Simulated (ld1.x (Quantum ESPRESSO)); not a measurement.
## Pseudopotential generation for ytterbium: TM, LDA (PZ), fully relativistic.

```
Element                 : ytterbium
Generator               : ld1.x (Quantum ESPRESSO) 7.5
Type                    : norm-conserving Troullier–Martins (Kleinman–Bylander form)
Functional              : LDA (PZ)
Relativity              : fully relativistic
Frozen core             : [Kr] 4d10
Valence charge          : 24
Reference configuration : 4f14 5s2 5p6 5d0 6s2 6p0
Partial waves           : 5s (bound): rc 1.95 bohr; 5p (bound): rc 0.55 bohr; 5d (bound, empty): rc 3.65 bohr; 4f (bound): rc 0.80 bohr
Local potential         : all-electron potential smoothed inside 3.60 bohr (lloc = -1)
Core correction         : none
```

Open shells are filled in proportion to 2j + 1 (rel_dist='average').

Occupied shells without a wave of their own: 6s. They enter only through the test configuration that unscreens the potential.

**Question.** Does this generation succeed?

**Answer.** No. ld1.x (Quantum ESPRESSO) 7.5 stopped with "run_pseudo: Errors in PS-KS equation": the pseudo-atom solver did not find the valence states with the expected number of nodes, which is the usual sign of a ghost state. The 5p radius of 0.55 bohr lies inside the outermost node of the all-electron wave at 0.62 bohr. Before that it printed "Warning: n=2, l=1 expected 0 nodes, found 1".

Time and hardware: the run behind this lasted 1 s of wall time on one thread (processor not recorded).
